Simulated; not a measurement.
Reactions of CH$_{4}$O$_{2}$SSi (`OC(=S)O[SiH3]`).

Isolated molecules relaxed with PBE0-D4/def2-TZVP; ΔE leaves out vibrations. CCSD(T)/CBS adds triple-zeta CCSD(T) − MP2 to the extrapolated MP2 energy (def2 sets, frozen cores). This one scheme is used for every species, atoms too. Functionals use def2-TZVPP. Open shells (•) are unrestricted, without spin–orbit coupling. Spin–orbit coupling would lower the free atoms: a little for C, O, S, Si. For Ga, Ge outer-core shells are correlated without core-valence functions, so the limit isn't a true one: a few kJ/mol of doubt a bond, and 10 to 20 or more in all where bonds break to atoms. Scalar relativity is left out up to krypton. Each species was taken in one conformer, which may not be the lowest.

| reaction | r2SCAN-D4 (eV) | B2PLYP (eV) | PBE-D4 (eV) | CCSD(T)/CBS(def2) (eV) |
| --- | --- | --- | --- | --- |
| `OC(=S)O[SiH3]` + `S[SiH2]S` → `[SiH3]S[SiH2]S` + `OC(O)=S` | 0.28 | 0.37 | 0.19 | 0.33 |
| `OC(=S)O[SiH3]` → `OC(O)=S` + `[SiH2]` | 3.60 | 3.38 | 3.35 | 3.44 |
| `OC(=S)O[SiH3]` + `NCN[SiH3]` → `NC([SiH3])N[SiH3]` + `OC(O)=S` | 1.23 | 1.33 | 1.10 | 1.28 |
| `OC(=S)O[SiH3]` + `[OH][GeH3]` → `OC(=S)[O][GeH3]` + `O[SiH3]` | -0.03 | -0.06 | -0.01 | -0.04 |
| `OC(=S)O[SiH3]` + `N=C([SiH3])S` → `N=C([SiH3])S[SiH3]` + `OC(O)=S` | 0.43 | 0.52 | 0.33 | 0.48 |
| `OC(=S)O[SiH3]` + `C[O][Ga]([OH])[SH]` → `C[O][Ga]([SH])[O][SiH3]` + `OC(O)=S` | -0.04 | -0.06 | 0.00 | -0.04 |
| `OC(=S)O[SiH3]` + `CSCS` → `CSCS[SiH3]` + `OC(O)=S` | 0.33 | 0.43 | 0.24 | 0.38 |
| `OC(=S)O[SiH3]` + `BC(C)F` → `BC(F)C[SiH3]` + `OC(O)=S` | 1.01 | 1.09 | 0.91 | 1.07 |
| `OC(=S)O[SiH3]` → C• + 4 H• + 2 O• + S• + Si• | 34.50 | 33.79 | 35.19 | 34.28 |
| `OC(=S)O[SiH3]` + `N[SiH3]` → `OC(=S)N[SiH3]` + `O[SiH3]` | -0.38 | -0.39 | -0.38 | -0.41 |

Largest T1 diagnostic: 0.016, for `OC(O)=S`.

Wall-clock times of runs on species here (3 to 15 atoms): PBE-D4/def2-TZVPP single point (20 runs), 0.3 to 14 s each on 2 to 4 threads, plus one NVIDIA H100 GPU for 2 of the runs; PBE0-D4/def2-TZVP vibrational analysis (11 runs), 0.9 s to 5.4 min each on 2 to 4 threads. They ran on various AMD EPYC, Arm Neoverse and Intel Xeon processors (where recorded). Some hosts and some GPUs were shared with other jobs. The program was a development build.
